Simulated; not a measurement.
Coulomb parameter of the 3d shell of the chromium ion Cr3+ in the model configuration [Ar] 3d2 4s1, as a second difference U = [E(n + 0.5) + E(n - 0.5) - 2 E(n)] / (0.5)^2 with all orbitals relaxed. "Bare": the charge of the atom changes with n. "Screened": the 4s shell takes up the change at fixed total charge, which measures U(3d,3d) + U(4s,4s) - 2 U(3d,4s). All-electron calculation, scalar-relativistic Kohn-Sham, BLYP, spin-unpolarised, spherical densities, finite nucleus; Fermi nuclear charge, rms radius 3.6452 fm. Program: a radial shooting solver on a logarithmic mesh with Libxc functionals. Estimate both.

Answer. U(bare) = 18.794 eV, U(screened by 4s) = 4.794 eV, against the Slater integral F0(3d,3d) = 23.892 eV with frozen orbitals.

Time and hardware: 5 timed runs behind this needed 0.11 to 0.12 s of wall time each (median 0.12 s), on one thread (processor not recorded).
